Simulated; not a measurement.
`[CH3][V]([NH2])(=[O])[OH]` + H–F → `[CH3][V]([NH2])(=[O])[F]` + H₂O at 700 K and 1 bar (ligand exchange at a V–O bond).

Gas-phase electronic energies from the program, PBE0-D4/def2-TZVP geometries. CBS: MP2 limit from def2 TZ/QZ plus the TZ coupled-cluster correction, frozen cores. This one scheme is used for every species. For V outer-core shells are correlated without core-valence functions, which leaves a few kJ/mol of doubt a bond. Scalar relativity is left out up to krypton. Each species was taken in one conformer, which may not be the lowest.

```tsv
species	CCSD(T)/CBS energy (Eh)	H − E (kJ/mol)	S (J/(mol·K))
`[CH3][V]([NH2])(=[O])[OH]`	-1190.26633	292.7	485.0
H–F	-100.39570	45.2	198.5
`[CH3][V]([NH2])(=[O])[F]`	-1214.29324	256.6	467.8
H₂O	-76.37941	80.5	218.4
```

H − E and S are ideal-gas, rigid-rotor, harmonic terms from PBE0-D4/def2-TZVP, for one conformer and one mirror image of each species. 1 Eh = 2625.50 kJ/mol, R = 8.31446 J/(mol·K).

Problem. By hand: ΔE, ΔH, ΔS and ΔG.

Solution. ΔE = (-1214.29324) + (-76.37941) − (-1190.26633) − (-100.39570) = -0.01062 Eh = -27.9 kJ/mol. Δ(H − E) = 256.6 + 80.5 − 292.7 − 45.2 = -0.8, so ΔH = -28.7 kJ/mol. ΔS = 467.8 + 218.4 − 485.0 − 198.5 = 2.7 J/(mol·K). ΔG = -28.7 − 700 × (2.7)/1000 = -30.6 kJ/mol.

Problem. By hand: the equilibrium constant, and the temperature at which ΔG would vanish if ΔH and ΔS stayed fixed.

Solution. log₁₀ K = −ΔG/(RT ln 10) = 2.3. ΔH and −TΔS have one sign here, so there is no such temperature. One of them is within its doubt of zero, so this could turn.

The number of gas molecules stays the same, so ΔS is small and ΔH decides. A doubt of 5 kJ/mol in ΔE shifts log₁₀ K by 0.4 here. Other conformers and mirror images would add mixing entropy, several J/(mol·K) or more a flexible species. These are equilibria of isolated gas molecules and say nothing of rates. Largest T1 diagnostic: 0.032 (customary marks: 0.02 for closed shells, 0.045 for open ones).

Wall times of runs on species here (2 to 11 atoms): PBE0-D4/def2-TZVP relaxation (4 runs), 0.76 to 36 s each; PBE0-D4/def2-TZVP vibrational analysis (4 runs), 0.8 s to 3.5 min each. They ran on 2 to 4 threads of Arm Neoverse V1 (where recorded). Some hosts were shared with other jobs. The program was a development build.
